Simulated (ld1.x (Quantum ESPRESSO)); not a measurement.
# Ranking RRKJ potentials for Fr (Z = 87)

All share these settings but for the change named:

* Element: Fr
* Generator: ld1.x (Quantum ESPRESSO) 7.5
* Type: norm-conserving RRKJ (Kleinman–Bylander form)
* Functional: LDA (PZ)
* Relativity: fully relativistic
* Frozen core: [Xe] 4f14 5d10 6s2
* Valence charge: 7
* Reference configuration: 6p6 6d0 7s0 7p1
* Partial waves: 6p (bound): rc 3.45 bohr; 6d (bound, empty): rc 4.20 bohr; 7s (bound, empty): rc 4.10 bohr
* Local potential: the s channel
* Core correction: none
* rho0: 0.001

Open shells are filled in proportion to 2j + 1 (rel_dist='average').

Occupied shells without a wave of their own: 7p. They enter only through the test configuration that unscreens the potential.

Cutoff: the first of the cutoffs (Ry, on a coarse ladder) from which the occupation-weighted sum of valence levels, in a spherical-Bessel basis at the reference potential, stays within 10 and 1 mRy of its value at 400 Ry; the density cutoff is not measured.

The base gives 8 Ry.

Of 8 variants that were run, those that failed, showed a ghost or another fault, or gave nearly equal values are left out.

A variant can come out equal or close to the base.

Rank these variants from softest to hardest (loose cutoff).
A. all radii scaled by about 1.05 (s 4.30, p 3.62, d 4.40 bohr)
B. all radii scaled by about 1.22 (s 5.02, p 4.22, d 5.14 bohr)
C. all radii scaled by about 0.76 (s 3.10, p 2.62, d 3.18 bohr)
D. all radii scaled by about 0.92 (s 3.76, p 3.16, d 3.84 bohr)
E. all radii scaled by about 0.85 (s 3.48, p 2.92, d 3.56 bohr)

B (6 Ry), A (8 Ry), D (10 Ry), E (15 Ry), C (18 Ry).

Timing: 6 timed runs behind this needed 1.8 to 2.6 s of wall time each (median 1.9 s), on one thread (processor not recorded).
